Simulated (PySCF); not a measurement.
Deuteron quadrupole couplings in Ga(NHMe2)H3

Ga(NHMe2)H3, C2H10GaN.
Cartesian coordinates in Å at the PBE0-D3(BJ)/def2-SVP level; atoms count from 1:
```
atom  x, y, z in Å
Ga1    0.139    0.285   -1.850
N2     0.167    0.307    0.288
C3     0.960   -0.799    0.820
C4    -1.189    0.349    0.833
H5     0.637    1.186    0.508
H6     1.974   -0.760    0.398
H7     0.501   -1.749    0.512
H8     1.019   -0.773    1.922
H9    -1.189    0.413    1.935
H10   -1.725    1.212    0.415
H11   -1.723   -0.562    0.530
H12    1.703    0.309   -2.112
H13   -0.671    1.626   -2.095
H14   -0.622   -1.089   -2.060
```

Level: PBE0/pcSseg-1 (pcSseg-2 on Ga) (PySCF, non-relativistic); Q(2H) = 0.00286 b; rigid geometry, the same for H and D, with no vibrational averaging.

Problem. Rank these positions by the coupling χzz of a deuteron there, largest first.
A. H9 (hydrogen on carbon)
B. H13 (hydrogen on gallium)
C. H5 (hydrogen on nitrogen)

Solution. C (246 kHz), A (188 kHz), B (75 kHz).

Problem. Give the electric field gradient Vzz (the principal value of largest size), its asymmetry and the 2H coupling at each hydrogen.

Solution. 
```tsv
atom	bonded to	bond length (Å)	Vzz (au)	η	χzz (kHz)
H5	N2	1.021	0.3665	0.12	246
H6	C3	1.098	0.2860	0.06	192
H7	C3	1.099	0.2841	0.07	191
H8	C3	1.104	0.2804	0.07	188
H9	C4	1.104	0.2803	0.07	188
H10	C4	1.098	0.2860	0.06	192
H11	C4	1.099	0.2840	0.07	191
H12	Ga1	1.586	0.1111	0.08	75
H13	Ga1	1.585	0.1113	0.08	75
H14	Ga1	1.585	0.1115	0.07	75
```

Problem. Average by the element that carries the hydrogen.

Solution. on N: 246 kHz over 1 position, mean bond length 1.021 Å; on C: 190 kHz over 6 positions, mean bond length 1.100 Å; on Ga: 75 kHz over 3 positions, mean bond length 1.585 Å.

Geometry: PBE0-D3(BJ)/def2-SVP; no solvent, vibrations or thermal averaging. The calculation is non-relativistic, for gallium too. With a basis this small, the couplings can be 20 % off.

These values come from a run that also computed NMR shieldings. Time: 88 s wall, 61 s CPU (with the writing of density and orbital grids); peak memory 0.96 GiB. Hardware: Intel Xeon at 2.50 GHz, one thread, on a shared host.
